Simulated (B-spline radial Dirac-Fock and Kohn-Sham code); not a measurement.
**Np⁸⁷⁺: scattering cross sections and density moments**

System: neptunium as Np⁸⁷⁺, [He] 2s2 2p2.

Calculated with a radial B-spline solver, using relativistic Hartree-Fock (Dirac-Fock) wave functions, averaged over the configuration.

| Property | Result |
| --- | --- |
| Sum of ⟨r⟩ | 0.2345 bohr |
| Sum of ⟨r²⟩ | 0.01368 bohr² |
| Sum of ⟨1/r⟩ | 369.13 per bohr |
| Langevin diamagnetic susceptibility | -0.0108 × 10⁻⁶ cm³/mol |
| Lamb shielding (α²/3)Σ⟨1/r⟩ | 6552 ppm |

Coherent scattering is the Thomson cross section weighted by f₀², without anomalous dispersion; incoherent scattering is Klein-Nishina weighted by S. The Lamb formula is the non-relativistic shielding expression. Electron correlation is left out. A dash stands where the photon energy is too low for the approximation behind that column; near and below the binding energies the other columns are rough too.

```tsv
hν (keV)	coherent (b)	incoherent (b)	incoherent per electron (b)
5	23.88	–	–
8.0478	23.78	–	–
10	23.69	–	–
30	21.79	–	–
100	11.31	–	–
200	4.949	1.459	0.243
500	1.327	1.419	0.237
1000	0.3992	1.158	0.193
```

Incoherent scattering overtakes coherent scattering between 200 and 500 keV.
